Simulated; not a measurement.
`CC(C)(C)N` and `CC(C)(C)[CH2][AlH][Cl]` differ in one atom or group.

PBE0-D4/def2-TZVP geometries, multiplicity 1. Each molecule was computed in one conformer, which needn't be the lowest.

```csv
property,`CC(C)(C)N`
HOMO energy (B3LYP/def2-TZVPP) / eV,-6.61
HOMO–LUMO gap (PBE0/def2-TZVPP) / eV,7.69
size of the dipole moment (PBE/def2-TZVPP) / D,1.11
HOMO energy (PBE/def2-TZVPP) / eV,-5.36
HOMO energy (ωB97M-V/def2-TZVPP) / eV,-9.26
LUMO energy (PBE/def2-TZVPP) / eV,0.06
```

(1) Give the same properties after the change, and the shifts. (Best estimate.)

## Answers

(1) The calculation gave: 
```json
{"property": "HOMO energy (B3LYP/def2-TZVPP) / eV", "`CC(C)(C)[CH2][AlH][Cl]`": "-7.48", "shift": "-0.87"}
{"property": "HOMO–LUMO gap (PBE0/def2-TZVPP) / eV", "`CC(C)(C)[CH2][AlH][Cl]`": "6.66", "shift": "-1.03"}
{"property": "size of the dipole moment (PBE/def2-TZVPP) / D", "`CC(C)(C)[CH2][AlH][Cl]`": "2.30", "shift": "1.19"}
{"property": "HOMO energy (PBE/def2-TZVPP) / eV", "`CC(C)(C)[CH2][AlH][Cl]`": "-6.44", "shift": "-1.08"}
{"property": "HOMO energy (ωB97M-V/def2-TZVPP) / eV", "`CC(C)(C)[CH2][AlH][Cl]`": "-9.86", "shift": "-0.60"}
{"property": "LUMO energy (PBE/def2-TZVPP) / eV", "`CC(C)(C)[CH2][AlH][Cl]`": "-1.81", "shift": "-1.87"}
```

With PBE0 the HOMO falls by 0.83 eV and the LUMO falls by 1.87 eV, so the gap narrows by about 1.04 eV. PBE moves the HOMO by -1.08 eV and ωB97M-V by -0.60 eV. Dipoles are sizes alone; their direction can turn.

B3LYP here is the variant with VWN-RPA as its local correlation; programs differ in this.

Positive LUMOs are unbound, so they and the gaps depend on the basis.

Wall-clock times of runs on species here (16 to 19 atoms): PBE0-D4/def2-TZVPP single point (2 runs), 6.5 to 14 s each on 2 to 4 threads, plus one NVIDIA H100 GPU for one of the runs; PBE0-D4/def2-TZVP vibrational analysis, 5.1 min on 4 threads. The processor wasn't recorded. Some GPUs were shared, so the times are rough. The program was a development build.
